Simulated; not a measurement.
Computed with an electronic-structure code on PBE0-D4/def2-TZVP structures; ΔE is electronic, products minus reactants. CCSD(T)/CBS is the MP2 limit (def2-TZVPP, def2-QZVPP) plus CCSD(T) − MP2 in def2-TZVPP, frozen cores. Functionals use def2-TZVPP. B3LYP here is the variant with VWN-RPA as its local correlation; programs differ in this. One conformer a species, not always the lowest.

Reaction (formal exchange of groups at a B–N bond): `BN(C)BC` + `C#CC[SiH3]` → `BC([SiH3])C#C` + `CBNC`

```csv
level,ΔE (kJ/mol),difference from CCSD(T)/CBS
PBE-D4,73.3,-8.9
r2SCAN-D4,77.4,-4.8
PBE0-D4,76.5,-5.7
B3LYP-D4,81.7,-0.5
ωB97X-V,81.8,-0.4
ωB97M-V,81.5,-0.7
B2PLYP,83.0,0.8
PBE,73.1,-9.1
r2SCAN,77.3,-4.9
PBE0,76.4,-5.8
B3LYP,81.6,-0.6
HF/def2-TZVPP,89.9,7.7
MP2/def2-TZVPP,82.8,0.6
SCS-MP2/def2-TZVPP,84.5,2.3
CCSD/def2-TZVPP,83.7,1.5
CCSD(T)/def2-TZVPP,82.8,0.6
HF/def2-QZVPP,90.2,8.0
MP2/def2-QZVPP,82.6,0.4
SCS-MP2/def2-QZVPP,84.4,2.2
HF/CBS(def2),90.3,8.1
MP2/CBS(def2),82.3,0.1
CCSD/CBS(def2),83.2,1.0
CCSD(T)/CBS,82.2,0
```

Largest T1 diagnostic among the species: 0.013.

From PBE to PBE0 (25 % exact exchange), in def2-TZVPP and without D4, ΔE moves by +3.3 kJ/mol. In def2-TZVPP, CCSD(T) changes the Hartree–Fock value by −7.2 kJ/mol (the triples alone add −1.0 kJ/mol) and MP2 changes it by −7.1 kJ/mol.

CCSD(T)/CBS has its own doubt, a few kJ/mol and more with outer-core shells, so smaller differences from it don't rank the levels.

Wall times of runs on species here (10 to 14 atoms): PBE-D4/def2-TZVPP single point (4 runs), 1 to 3.6 s each on 2 to 4 threads; PBE0-D4/def2-TZVP vibrational analysis (2 runs), 1.9 to 3.1 min each on 2 threads. They ran on various AMD EPYC and Arm Neoverse processors (where recorded). Some hosts were shared, and the program was a development build.
